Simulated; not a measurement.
The rutherfordium ion Rf3.25+, 100.75 electrons, occupied as [Ne] 3s2 3p(up 3, down 2.75) 3d10 4s2 4p6 4d10 4f14 5s2 5p6 5d10 5f14 6s2 6p6 7s1 (fractional occupations, a model configuration). All-electron calculation, scalar-relativistic Kohn-Sham, PBEsol, spin-polarised, spherical densities, finite nucleus; open shells are filled with parallel spins first (spin-orbit coupling, left out, can overturn this in heavy ions); Fermi nuclear charge, rms radius 5.95 fm (estimated from 0.836 A^(1/3) + 0.57 fm). Program: a radial shooting solver on a logarithmic mesh with Libxc functionals.

Radial electron density D(r) = 4 pi r^2 rho(r):

```
   r/bohr * D(r) (the largest magnitude, 208, reaches the edge; | marks zero)
 0.002647 |                            *
 0.003587 |                                  *
 0.004901 |                                       *
 0.006695 |                                         *
 0.009074 |                                       *
   0.0124 |                                   *
  0.01694 |                                    *
  0.02295 |                                            *
  0.03136 |                                                      *
  0.04284 |                                                    *
  0.05806 |                                            *
  0.07931 |                                                 *
   0.1084 |                                                     *
   0.1469 |                                       *
   0.2006 |                                      *
   0.2741 |                                      *
   0.3714 |                    *
   0.5075 |               *
   0.6933 |             *
   0.9396 |       *
    1.284 |   *
    1.754 | *
    2.377 *
    3.247 *
    4.436 *
    6.011 *
```

D(r) has 5 maxima, at r = 0.00648, 0.0354, 0.100, 0.239, 0.550 bohr, and minima at 0.0141, 0.0624, 0.172, 0.476 bohr, inside which lie 1.80, 10.66, 30.00, 63.00 electrons.

The calculation behind this took 0.31 s of wall time on one thread (processor not recorded).
